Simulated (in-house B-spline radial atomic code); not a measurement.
Ionisation energies along the 58-electron series, configuration [Kr] 4d10 4f12, as differences of self-consistent energies. NIST's values go from ground level to ground level; the uncertainty of those that are theory runs from under 0.1 % in few-electron ions to several per cent in heavy many-electron ones. Computed with an all-electron radial atomic-structure program (B-spline basis): non-relativistic Hartree-Fock, average of the configuration, point nuclei.

For ions that NIST doesn't list, the configuration is carried over from the isoelectronic series.

This level leaves out relativity, spin-orbit splitting included, which matters for heavy ions.

| ion | configuration after | ionisation energy (eV) | IE/(q+1)² (eV) | -ε less Coulomb ΔSCF (eV) | tabulated value (eV) | tabulated kind | computed minus tabulated (eV) |
| --- | --- | --- | --- | --- | --- | --- | --- |
| Po26+ | [Kr] 4d10 4f11 | 904.1 | 1.2401 | 3.9528 | 870 | tabulated theory | 34.1 |
| At27+ | [Kr] 4d10 4f11 | ? | ? | ? | ? | tabulated theory | ? |
| Rn28+ | [Kr] 4d10 4f11 | 1028.7 | 1.2232 | 3.9694 | 980 | tabulated theory | 48.7 |
| Fr29+ | [Kr] 4d10 4f11 | 1093.8 | 1.2153 | 3.9774 | 1040 | tabulated theory | 53.8 |
| Ra30+ | [Kr] 4d10 4f11 | 1160.5 | 1.2076 | 3.9853 | 1110 | tabulated theory | 50.5 |
| Ac31+ | [Kr] 4d10 4f11 | 1229.1 | 1.2003 | 3.9931 | 1170 | tabulated theory | 59.1 |
| Th32+ | [Kr] 4d10 4f11 | ? | ? | ? | ? | tabulated theory | ? |
| Pa33+ | [Kr] 4d10 4f11 | 1371.4 | 1.1864 | 4.008 | 1300 | tabulated theory | 71.4 |
| U34+ | [Kr] 4d10 4f11 | 1445.2 | 1.1798 | 4.0151 | 1370 | tabulated theory | 75.2 |
| Np35+ | [Kr] 4d10 4f11 | 1520.8 | 1.1735 | 4.0221 | 1430 | tabulated theory | 90.8 |
| Pu36+ | [Kr] 4d10 4f11 | ? | ? | ? | ? | tabulated theory | ? |
| Am37+ | [Kr] 4d10 4f11 | 1677.2 | 1.1615 | 4.0356 | 1570 | tabulated theory | 107.2 |
| Cm38+ | [Kr] 4d10 4f11 | 1758.0 | 1.1558 | 4.0421 | 1650 | tabulated theory | 108.0 |
| Bk39+ | [Kr] 4d10 4f11 | 1840.5 | 1.1503 | 4.0484 | 1720 | tabulated theory | 120.5 |
| Cf40+ | [Kr] 4d10 4f11 | 1924.8 | 1.145 | 4.0545 | 1790 | tabulated theory | 134.8 |
| Es41+ | [Kr] 4d10 4f11 | 2010.8 | 1.1399 | 4.0605 | 1870 | tabulated theory | 140.8 |
| Fm42+ | [Kr] 4d10 4f11 | 2098.5 | 1.135 | 4.0663 | 1940 | tabulated theory | 158.5 |
| Md43+ | [Kr] 4d10 4f11 | 2188.0 | 1.1302 | 4.072 | 2020 | tabulated theory | 168.0 |
| No44+ | [Kr] 4d10 4f11 | 2279.2 | 1.1255 | 4.0776 | 2110 | tabulated theory | 169.2 |
| Lr45+ | [Kr] 4d10 4f11 | 2372.1 | 1.1211 | 4.083 | 2190 | tabulated theory | 182.1 |
| Rf46+ | [Kr] 4d10 4f11 | 2466.8 | 1.1167 | 4.0882 | - | - | - |
| Db47+ | [Kr] 4d10 4f11 | 2563.2 | 1.1125 | 4.0933 | - | - | - |
| Sg48+ | [Kr] 4d10 4f11 | 2661.3 | 1.1084 | 4.0984 | - | - | - |
| Bh49+ | [Kr] 4d10 4f11 | 2761.2 | 1.1045 | 4.1032 | - | - | - |

Q: Fill in the row of At27+.

A: ionisation energy (eV): 965.5; IE/(q+1)² (eV): 1.2315; -ε less Coulomb ΔSCF (eV): 3.9611; tabulated value (eV): 920; computed minus tabulated (eV): 45.5.

Q: Fill in the row of Th32+.

A: ionisation energy (eV): 1299.4; IE/(q+1)² (eV): 1.1932; -ε less Coulomb ΔSCF (eV): 4.0006; tabulated value (eV): 1240; computed minus tabulated (eV): 59.4.

Q: Fill in the row of Pu36+.

A: ionisation energy (eV): 1598.1; IE/(q+1)² (eV): 1.1674; -ε less Coulomb ΔSCF (eV): 4.029; tabulated value (eV): 1500; computed minus tabulated (eV): 98.1.

Timing: 48 timed runs behind this needed 0.05 to 0.19 s of wall time each (median 0.09 s), on one thread (processor not recorded).
